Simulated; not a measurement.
Species: Md2+. Configuration: [Rn] 5f13. Method: Dirac Kohn-Sham, PBE, spin-unpolarised, spherical densities, point nucleus; open shells are shared between the two j in proportion to 2j + 1; computed with a radial shooting solver on a logarithmic mesh with Libxc functionals.

Spin-orbit splittings of the eigenvalues, e(l+1/2) - e(l-1/2), with zeta = 2 splitting/(2l+1) and mean radii in bohr:

shell  occ.  splitting (eV)  zeta (eV)  <r> j=l-1/2  <r> j=l+1/2
2p        6            6170       4113      0.03875      0.05031
3p        6            1457      971.0       0.1188       0.1395
3d       10           276.9      110.8       0.1196       0.1255
4p        6           397.2      264.8       0.2712       0.3103
4d       10           69.92      27.97       0.3037       0.3148
4f       14           19.54      5.582       0.2971       0.3024
5p        6           103.7      69.11       0.5725       0.6547
5d       10           15.23      6.090       0.7143       0.7424
5f       13           2.150     0.6142        1.060        1.102
6p        6           15.67      10.44        1.372        1.655

The calculation behind this took 0.3 s of wall time on one thread (processor not recorded).
